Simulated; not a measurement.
Results of a calculation; reference values are marked as such.
Species: the bismuth ion Bi2+. Configuration: [Hg] 6p1.

Level of theory: scalar-relativistic Kohn-Sham, LDA (Slater exchange, Perdew-Zunger correlation), spin-polarised, spherical densities, point nucleus; open shells are filled with parallel spins first (spin-orbit coupling, left out, can overturn this in heavy ions) (a radial shooting solver on a logarithmic mesh with Libxc functionals).

Energy parts (eV):
| part | energy |
|---|---|
| total | -585546.99 |
| kinetic | 664272.61 |
| electron-nucleus | -1462775.60 |
| Hartree | 223368.37 |
| exchange-correlation | -10412.38 |

Orbitals (lengths in bohr, moments of r in powers of bohr; <r^-3> diverges for s and p1/2; r(max) is where P^2 peaks):
| orbital | occ. | eigenvalue (eV) | <r^-3> | r(max) |
|---|---|---|---|---|
| 1s up | 1 | -90635.93 | - | 0.009660 |
| 1s down | 1 | -90635.91 | - | 0.009660 |
| 2s up | 1 | -16300.56 | - | 0.05621 |
| 2s down | 1 | -16300.55 | - | 0.05621 |
| 2p up | 3 | -13948.81 | 31020 | 0.04692 |
| 2p down | 3 | -13948.79 | 31020 | 0.04692 |
| 3s up | 1 | -3947.851 | - | 0.1586 |
| 3s down | 1 | -3947.840 | - | 0.1586 |
| 3p up | 3 | -3276.226 | 7229 | 0.1589 |
| 3p down | 3 | -3276.214 | 7229 | 0.1589 |
| 3d up | 5 | -2601.413 | 871.0 | 0.1294 |
| 3d down | 5 | -2601.402 | 871.0 | 0.1294 |
| 4s up | 1 | -919.0091 | - | 0.3559 |
| 4s down | 1 | -918.9918 | - | 0.3559 |
| 4p up | 3 | -698.9477 | 1793 | 0.3761 |
| 4p down | 3 | -698.9289 | 1793 | 0.3761 |
| 4d up | 5 | -447.6168 | 191.6 | 0.3816 |
| 4d down | 5 | -447.5960 | 191.6 | 0.3816 |
| 4f up | 7 | -170.6645 | 39.38 | 0.3415 |
| 4f down | 7 | -170.6414 | 39.39 | 0.3415 |
| 5s up | 1 | -175.7041 | - | 0.7695 |
| 5s down | 1 | -175.6569 | - | 0.7696 |
| 5p up | 3 | -113.6238 | 346.6 | 0.8592 |
| 5p down | 3 | -113.5681 | 346.7 | 0.8592 |
| 5d up | 5 | -44.7708 | 24.55 | 1.033 |
| 5d down | 5 | -44.6237 | 24.68 | 1.032 |
| 6s up | 1 | -31.3787 | - | 1.837 |
| 6s down | 1 | -30.8036 | - | 1.829 |
| 6p up | 1 | -19.8495 | 38.22 | 2.281 |
| 6p down | 0 | -19.1676 | 38.51 | 2.272 |

The highest occupied level is 6p up at -19.849 eV. Summed over all electrons, <r^2> = 49.48 bohr^2, which gives a Langevin (diamagnetic) susceptibility term of -39.2 x 10^-6 cm^3/mol. The density falls to 0.001 e/bohr^3 at r = 3.91 bohr. For comparison, the ionisation energy in NIST's Atomic Spectra Database is 25.571 eV (measured). In exact Kohn-Sham theory the highest level is minus the ionisation energy, but local and semilocal functionals leave it too shallow, through self-interaction and a potential that decays too fast; potentials with the right tail come closer. Spin moment in Bohr magnetons: 1.

Time and hardware: the calculation behind this took 0.34 s (wall time) on one thread (processor not recorded).
